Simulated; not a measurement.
A search over several starts for the lowest SCF solution of VCp2(SMe)2 (C12H16S2V) at the given spin, in a small basis.

```yaml
crystal:
  periodic: [false, false, false]
  atoms:
    - {symbol: C, position_ang: [-1.887893, -0.648297, 1.513111]}
    - {symbol: C, position_ang: [-2.130938, 0.754893, 1.388731]}
    - {symbol: C, position_ang: [-1.051311, 1.445990, 1.983125]}
    - {symbol: C, position_ang: [-0.146342, 0.469925, 2.495757]}
    - {symbol: C, position_ang: [-0.673783, -0.816875, 2.217045]}
    - {symbol: C, position_ang: [-1.863819, -0.045856, -1.385781]}
    - {symbol: C, position_ang: [-0.770796, -0.879741, -1.718264]}
    - {symbol: C, position_ang: [0.337873, -0.037967, -2.024064]}
    - {symbol: C, position_ang: [-0.078270, 1.308219, -1.874355]}
    - {symbol: C, position_ang: [-1.430162, 1.309102, -1.454566]}
    - {symbol: C, position_ang: [2.876895, 1.636162, -0.650628]}
    - {symbol: C, position_ang: [1.063918, -2.961964, 0.020579]}
    - {symbol: S, position_ang: [1.554689, 1.843399, 0.574939]}
    - {symbol: S, position_ang: [1.651979, -1.287730, 0.426729]}
    - {symbol: V, position_ang: [-0.214750, 0.249520, 0.199335]}
    - {symbol: H, position_ang: [-2.530866, -1.449109, 1.146802]}
    - {symbol: H, position_ang: [-2.989507, 1.213106, 0.900127]}
    - {symbol: H, position_ang: [-0.916415, 2.526699, 2.021869]}
    - {symbol: H, position_ang: [0.810501, 0.671404, 2.972279]}
    - {symbol: H, position_ang: [-0.200795, -1.762074, 2.473207]}
    - {symbol: H, position_ang: [-2.862150, -0.384941, -1.111881]}
    - {symbol: H, position_ang: [-0.779171, -1.968104, -1.737500]}
    - {symbol: H, position_ang: [1.338094, -0.373899, -2.289383]}
    - {symbol: H, position_ang: [0.532424, 2.195493, -2.022932]}
    - {symbol: H, position_ang: [-2.024937, 2.193955, -1.229405]}
    - {symbol: H, position_ang: [3.196835, 0.582187, -0.690264]}
    - {symbol: H, position_ang: [3.723380, 2.255014, -0.316702]}
    - {symbol: H, position_ang: [2.588050, 1.968524, -1.662141]}
    - {symbol: H, position_ang: [1.832478, -3.674257, 0.360922]}
    - {symbol: H, position_ang: [0.924179, -3.117784, -1.062432]}
    - {symbol: H, position_ang: [0.120619, -3.215014, 0.535729]}
basis:
  gaussian: {orbitals: def2-SVP, initial_orbitals: start.molden}
magnetization: {spin_polarized: true, initial_magnetization: 1}
hamiltonian: {xc: pbe, dispersion: d4}
output: {orbitals: {seedname: orbitals}}
```

The file start.molden holds the orbitals of an earlier run on this structure, at another level or in another basis.

```sh
$ dft run in.yaml --threads 2 --pin off --events-out ev --progress --plain --max-ram 22528MiB --backend cuda --devices 0, --max-vram 18GiB
```

Shortened log:

```
Functional definition: PBE
3616 factors; their error is unknown
mean field evaluation 1: about -60014.3848 eV, gradient 7.3e0 eV
mean field evaluation 2: about -60014.5574 eV, gradient 2.0e-1 eV
mean field evaluation 4: about -60014.3475 eV, gradient 1.1e-2 eV
mean field evaluation 8: about -59976.7216 eV, gradient 8.5e1 eV
mean field evaluation 16: about -60014.3438 eV, gradient 5.3e-1 eV
mean field evaluation 32: about -60013.5651 eV, gradient 5.5e0 eV
mean field -60014.34748359 eV, -2205.4865908362 hartree, gradient 2.6e-5 eV, S^2 0.764158; 5 other end points of the search recorded, 0 dependent functions left out
reference -60014.34756843 eV, -2205.4865939540 hartree; 72, 71 occupied and 243, 244 virtual orbitals, 3616 factors
Total energy: -60015.67964396 eV, -2205.5355468267 hartree
```

It took 7.5 s on 2 threads of AMD EPYC 7R13 on a shared host and a share (18 GiB) of an NVIDIA H100 80GB HBM3, peak host memory 1.1 GiB.

Another isomer (doublet) lies 0.70 eV lower at PBE0-D4/def2-TZVP; other spin states weren't run for this one.
